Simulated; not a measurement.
Results of a calculation; reference values are marked as such.
All-electron atom: neutral darmstadtium in [Rn] 5f14 6d9 7s1 (a chosen configuration; the ground configuration is not known). Level of theory: Dirac Kohn-Sham, LDA (Slater exchange, Perdew-Wang correlation), spin-unpolarised, spherical densities, finite nucleus; open shells are shared between the two j in proportion to 2j + 1; Fermi nuclear charge, rms radius 6.05 fm (estimated from 0.836 A^(1/3) + 0.57 fm) (a radial shooting solver on a logarithmic mesh with Libxc functionals).

Normalised radial functions P(r) = r R(r) (large component), r in bohr:

r,6p1/2,5f5/2,6d3/2
0.001596,0.0559,0.0000,0.0002
0.00218,0.0712,0.0000,0.0004
0.002979,0.0911,0.0000,0.0008
0.004102,0.1175,0.0000,0.0015
0.005604,0.1495,0.0001,0.0030
0.007656,0.1868,0.0003,0.0060
0.01046,0.2243,0.0007,0.0121
0.01429,0.2499,0.0021,0.0236
0.01952,0.2414,0.0059,0.0445
0.02667,0.1687,0.0159,0.0792
0.03644,0.0117,0.0409,0.1285
0.04978,-0.1987,0.0976,0.1808
0.068,-0.3385,0.2109,0.2002
0.0929,-0.2275,0.3974,0.1312
0.1269,0.1600,0.6200,-0.0491
0.1748,0.4659,0.7321,-0.2438
0.2388,0.1772,0.5025,-0.2229
0.3262,-0.4902,-0.1403,0.0873
0.4457,-0.5735,-0.9037,0.3855
0.6088,0.2682,-1.2842,0.2561
0.8318,1.0823,-1.1021,-0.2612
1.136,1.0770,-0.6458,-0.7190
1.552,0.5719,-0.2641,-0.8203
2.121,0.1744,-0.0736,-0.6342
2.897,0.0290,-0.0131,-0.3709
3.958,0.0023,-0.0013,-0.1662
5.407,0.0001,-0.0001,-0.0540
7.387,0.0000,0.0000,-0.0115

6p1/2: eigenvalue -82.308 eV, 4 radial nodes at r = 0.0371, 0.113, 0.260, 0.561 bohr, <r> = 1.05 bohr, 90 % of the charge inside 1.50 bohr. 5f5/2: eigenvalue -58.063 eV, 1 radial node at r = 0.308 bohr, <r> = 0.745 bohr, 90 % of the charge inside 1.13 bohr. 6d3/2: eigenvalue -7.558 eV, 3 radial nodes at r = 0.118, 0.304, 0.720 bohr, <r> = 1.84 bohr, 90 % of the charge inside 2.83 bohr.

Run time: the run behind this took 9.3 s of wall time on one thread (processor not recorded).
